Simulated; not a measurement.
The lithium ion Li2+, 1 electrons, occupied as 1s1.

Calculated with a radial shooting solver on a logarithmic mesh with Libxc functionals: scalar-relativistic Kohn-Sham, PBE, spin-unpolarised, spherical densities, finite nucleus; Fermi nuclear charge, rms radius 2.444 fm; without spin polarisation the odd electron is poorly described.

Energy parts (eV):
| part | energy |
|---|---|
| total | -118.222 |
| kinetic | 117.827 |
| electron-nucleus | -240.209 |
| Hartree | 24.856 |
| exchange-correlation | -20.696 |

Orbitals (lengths in bohr, moments of r in powers of bohr; <r^-3> diverges for s and p1/2):
| orbital | occ. | eigenvalue (eV) | <r^-3> |
|---|---|---|---|
| 1s | 1 | -98.9214 | - |

The highest occupied level is 1s at -98.921 eV. The density falls to 0.001 e/bohr^3 at r = 1.56 bohr. The electron density at the nucleus is 8.418 e/bohr^3 (large components only). Summed over all electrons, <r^2> = 0.3569 bohr^2, which gives a Langevin (diamagnetic) susceptibility term of -0.283 x 10^-6 cm^3/mol.

Cost: the run behind this took 0.02 s of wall time on one thread (processor not recorded).
